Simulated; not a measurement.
The einsteinium ion Es2+ inside a hard spherical wall (all orbitals vanish at R), configuration held at [Rn] 5f11 and not refilled when levels cross. Method: scalar-relativistic Kohn-Sham, LDA (Slater exchange, Perdew-Wang correlation), spin-polarised, spherical densities, point nucleus; open shells are filled with parallel spins first (spin-orbit coupling, left out, can overturn this in heavy ions); computed with a radial shooting solver on a logarithmic mesh with Libxc functionals. Eigenvalues in eV for spin up, with the zero of energy where the potential of the charges vanishes at infinity; a dash marks a level that is unbound or too diffuse for the functional's potential to be trusted. A positive occupied level is held by the wall or, in an anion where self-interaction has pushed it up, behind a barrier. The pressure on the wall is -dE/dV.

R (bohr)  E (hartree)  kinetic (hartree)    e(5d)    e(6s)    e(6p)    e(5f)  e(7s, empty)  e(6d, empty)  pressure (GPa)
free      -33813.9573          41295.785  -146.82  -73.830  -39.851  -20.004       -15.796       -13.488               0
20        -33813.9573          41295.785  -146.82  -73.830  -39.851  -20.004       -15.796       -13.488        < 0.0001
10        -33813.9573          41295.785  -146.82  -73.830  -39.851  -20.004       -15.796       -13.488        < 0.0001
7         -33813.9572          41295.786  -146.81  -73.825  -39.847  -19.998       -15.705       -13.444         0.00722
6         -33813.9566          41295.791  -146.78  -73.798  -39.825  -19.969       -15.389       -13.300          0.0876
5         -33813.9514          41295.841  -146.58  -73.639  -39.685  -19.792       -14.103       -12.713            1.26
4         -33813.8946          41296.315  -145.41  -72.689  -38.790  -18.715        -8.850       -10.262            22.3
3.5       -33813.7418          41297.426  -143.38  -71.077  -37.131  -16.848        -1.385        -6.718             103
3         -33813.1944          41300.897  -138.54  -67.243  -32.779  -12.351        15.234         1.263             508
2.5       -33811.1364          41312.080  -127.12  -57.726  -20.824   -1.472        54.853        20.670            2820
1.5       -33760.1621          41522.480  -28.737   75.408   154.32   107.51        479.58        252.09          190000

Cost: 11 timed runs behind this needed 0.4 to 0.54 s of wall time each (median 0.49 s), on one thread (processor not recorded).
